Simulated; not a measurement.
Values are calculated unless marked as measured or tabulated.
Polarisability of the astatine ion At6+, [Xe] 4f14 5d10 6s1, at imaginary frequency. Level of theory: non-relativistic Kohn-Sham, LDA (Slater exchange, Perdew-Wang correlation), spin-polarised, spherical densities, point nucleus; open shells are filled with parallel spins first (spin-orbit coupling, left out, can overturn this in heavy ions); relativity is left out, which matters for an element this heavy (a radial shooting solver on a logarithmic mesh with Libxc functionals). Response by self-consistent Sternheimer equations with the Hartree and adiabatic LDA kernel.

| w (hartree) | alpha1(iw) (bohr^3) | alpha2(iw) (bohr^5) |
|---|---|---|
| 0.00266 | 5.540 | 9.799 |
| 0.0143 | 5.536 | 9.798 |
| 0.0360 | 5.516 | 9.791 |
| 0.0697 | 5.451 | 9.767 |
| 0.118 | 5.296 | 9.707 |
| 0.186 | 4.988 | 9.573 |
| 0.280 | 4.481 | 9.303 |
| 0.413 | 3.801 | 8.794 |
| 0.605 | 3.071 | 7.915 |
| 0.892 | 2.417 | 6.580 |
| 1.35 | 1.863 | 4.903 |
| 2.12 | 1.339 | 3.222 |
| 3.59 | 0.7978 | 1.812 |
| 6.94 | 0.3385 | 0.7499 |
| 17.5 | 0.08838 | 0.1597 |

Static values: alpha1 = 5.540 bohr^3 (0.8209 angstrom^3; uncoupled 8.813), alpha2 = 9.799 bohr^5, alpha3 = 41.94 bohr^7. C6 = 20.08, C8 = 225.0, triple-dipole C9 = 68.08 atomic units. One-pole (London) frequency 4 C6 / (3 alpha1^2) = 0.872 hartree, against 2.730 for minus the highest occupied eigenvalue. The dipole shielding factor is 0.929, as the force sum rule N/Z = 0.929 demands.

The run behind this took 3.1 s of wall time on one thread (processor not recorded).
